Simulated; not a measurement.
Coupled-cluster diagnostics for TiCl₃.

Geometry of the doublet (PBE-D4/def2-SVP):

Cartesian coordinates in Å:
```
Ti 0.000 -0.002 -0.002
Cl -0.075 0.379 -2.156
Cl -1.617 -1.105 0.978
Cl 1.692 0.728 1.180
```

Correlated methods freeze 20 core orbitals; core or outer-core shells of Ti are correlated, in sets that lack core-valence functions. In the quartet, Cl3 and Cl4 lie 2.72 Å apart (atoms count from 1), so these atoms are partly bonded to each other. The structure comes from a short search, and lower isomers may exist.

Geometry of the charge 0 quartet (PBE-D4/def2-SVP):

Cartesian coordinates in Å:
```
Ti 0.150 -0.006 -0.414
Cl 0.904 -0.035 -2.504
Cl -1.213 -1.128 1.228
Cl 0.159 1.169 1.690
```

Estimate the CCSD(T) correlation energy, the shares of MP2 and (T), T1 and the reference's ⟨S²⟩ for: charge 0, doublet, own geometry in def2-TZVP; charge 0, quartet, own geometry in def2-TZVP; and the rough time on 4 threads of Arm Neoverse V2 on a shared host.


```csv
state,basis,correlation (eV),MP2 share (%),(T) share (%),T1,⟨S²⟩ (pure),wall time,remarks
"charge 0, doublet, own geometry",def2-TZVP,-26.244,89.5,4.6,0.023,0.76 (0.75),81 s,–
"charge 0, quartet, own geometry",def2-TZVP,-25.179,88.4,4.0,0.024,3.78 (3.75),96 s,flagged by the program
```
Customary marks for T1 are 0.02 (closed shells), 0.045 (open shells) and about 0.05 (3d metals). T1 exceeds 0.02 in 2 of 2 rows and 0.045 in 0; the higher it lies, the less the single-reference result can be trusted.
